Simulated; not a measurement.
Calculated with an electronic-structure code (gas phase, PBE0-D4/def2-TZVP geometries, no zero-point term in ΔE). CBS: MP2 limit from def2 TZ/QZ plus the TZ coupled-cluster correction, frozen cores. This one scheme is used for every species. DFT in def2-TZVPP. B3LYP here is the variant with VWN-RPA as its local correlation; programs differ in this. Scalar relativity is left out up to krypton. One conformer a species, not always the lowest.

`[NH2][Zn][CH2]O` + H₂ → `O[CH2][ZnH]` + NH₃  (hydrogenolysis of a Zn–N bond)

```
      level  ΔE (kJ/mol)
LDA (SPW92)          6.1
  r2SCAN-D4          6.2
    PBE0-D4          0.1
   B3LYP-D4          2.3
```

What does CCSD(T)/CBS give? (Estimate.)

Computed: +11.9 kJ/mol. The listed levels differ from it by -5.8, -5.7, -11.8, -9.6 kJ/mol.

Largest T1 diagnostic among the species: 0.014.

The D4 term adds +3.5 kJ/mol with B3LYP and +2.0 kJ/mol with PBE0; it sums over pairs of atoms, weighted by their polarisabilities, and B3LYP, whose exchange is more repulsive, gets the larger term. At CCSD(T), def2-SVP lies −15.8 kJ/mol from the extrapolated value and def2-TZVPP −4.8 kJ/mol.

CCSD(T)/CBS has its own doubt, a few kJ/mol, so smaller differences from it don't rank the levels.

Wall times of runs on species here (2 to 9 atoms): CCSD(T)/def2-SVP single point (2 runs), 0.1 to 0.51 s each on 2 threads; PBE0-D4/def2-TZVP vibrational analysis (4 runs), 0.15 to 85 s each on 2 to 4 threads. They ran on various AMD EPYC and Arm Neoverse processors (where recorded). Some hosts were shared, and the program was a development build.
